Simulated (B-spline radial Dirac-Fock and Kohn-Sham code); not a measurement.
**Two-hole binding energies of Cm⁷⁵⁺**

System: Cm⁷⁵⁺, configuration 1s2 2s2 2p6 3s2 3p6 3d3.

Input of the calculation (task.json; shells as n, l, electrons):

```json
{"items": [{
  "Z": 96,
  "q": 75,
  "cfg": [[1, 0, 2], [2, 0, 2], [2, 1, 6], [3, 0, 2], [3, 1, 6], [3, 2, 3]],
  "A": 247,
  "rrms": 5.8153,
  "do": ["binding", "quiet", "double"]
}]}
```

Command: `python xray_run.py task.json out`

Model: Dirac-Fock ΔSCF + Breit + QED. Program: a radial finite-basis atomic code. U is the two-hole binding energy less the two single-hole energies, the effective repulsion of the holes after relaxation. Each two-hole energy is an average over J within one jj subconfiguration.

```tsv
holes	E(a) (eV)	E(b) (eV)	E(ab) (eV)	U (eV)
1s⁻²	134572.0	134572.0	271466.7	2322.7
1s⁻¹ 2p1/2⁻¹	134572.0	29852.2	165228.1	803.9
1s⁻¹ 2p3/2⁻¹	134572.0	25106.5	160268.8	590.3
1s⁻¹ 3p1/2⁻¹	134572.0	11467.4	146353.7	314.4
2s⁻²	30677.6	30677.6	61809.4	454.2
2s⁻¹ 2p1/2⁻¹	30677.6	29852.2	60976.4	446.7
2p1/2⁻¹ 2p3/2⁻¹	29852.2	25106.5	55428.3	469.6
2p3/2⁻²	25106.5	25106.5	50650.4	437.4
2p1/2⁻¹ 3s⁻¹	29852.2	11810.9	41901.1	238.0
2s⁻¹ 3p3/2⁻¹	30677.6	10229.6	?	?
2p1/2⁻¹ 3p3/2⁻¹	29852.2	10229.6	40313.7	231.9
3p1/2⁻²	11467.4	11467.4	23131.4	196.6
3p1/2⁻¹ 3p3/2⁻¹	11467.4	10229.6	21871.0	174.0
3p3/2⁻²	10229.6	10229.6	20626.6	167.4
```

Question: Give the missing two-hole energy and U.

Answer: E(ab) = 41129.0 eV and U = 221.8 eV.
